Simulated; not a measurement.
Question: Coherent X-ray form factor from a spherical all-electron density. Calculated with a radial shooting solver on a logarithmic mesh with Libxc functionals: scalar-relativistic Kohn-Sham, PBEsol, spin-polarised, spherical densities, finite nucleus; Fermi nuclear charge, rms radius of each element as measured or else 0.836 A^(1/3) + 0.57 fm.

sin(theta)/lambda (1/angstrom),f0 (electrons)
0.05,102.069
0.1,99.452
0.15,95.592
0.2,91.010
0.25,86.149
0.3,81.318
0.4,72.389
0.5,64.788
0.6,58.463
0.8,48.763
1,41.771
1.25,35.364
1.5,30.383
2,22.537

The species is in the configuration that NIST lists as its ground one. Which atom or ion scatters so?

Answer: The seaborgium ion Sg3+, [Rn] 5f14 6d3. Extrapolating in s^2 from the first two rows gives f0(0) = 102.9, near the electron count 103; among species with that count, the fall with angle is slower the higher Z, and the table is that of Z = 106; from so few rows the species is fixed only to a neighbour or two.

Run time: the calculation behind this needed 0.4 s (wall time) on one thread (processor not recorded).
